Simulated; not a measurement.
Values are calculated unless marked as measured or tabulated.
All-electron atom: neutral americium in [Rn] 5f7 7s2. Code: a radial shooting solver on a logarithmic mesh with Libxc functionals. Model: scalar-relativistic Kohn-Sham, exchange-only LDA, spin-polarised, spherical densities, finite nucleus; open shells are filled with parallel spins first (spin-orbit coupling, left out, can overturn this in heavy ions); Fermi nuclear charge, rms radius 5.9048 fm.

Radial electron density D(r) = 4 pi r^2 rho(r):

```
   r/bohr * D(r) (the largest magnitude, 185, reaches the edge; | marks zero)
0.0007346 |    *
 0.001012 |       *
 0.001404 |           *
 0.001934 |                *
 0.002685 |                      *
 0.003697 |                             *
 0.005132 |                                    *
 0.007068 |                                        *
 0.009811 |                                       *
  0.01351 |                                    *
  0.01876 |                                    *
  0.02583 |                                            *
  0.03586 |                                                      *
  0.04938 |                                                    *
  0.06855 |                                            *
   0.0944 |                                                  *
    0.131 |                                                  *
   0.1805 |                                  *
   0.2505 |                                     *
    0.345 |                                *
   0.4789 |               *
   0.6595 |            *
   0.9156 |       *
    1.261 |    *
     1.75 | *
     2.41 |*
    3.346 *
    4.608 *
    6.397 *
    8.809 *
    12.23 *
```

D(r) has 4 maxima, at r = 0.00803, 0.0404, 0.113, 0.278 bohr, and minima at 0.0164, 0.0713, 0.199 bohr, inside which lie 1.82, 10.80, 30.13 electrons.

Time and hardware: the calculation behind this took 0.32 s of wall time on one thread (processor not recorded).
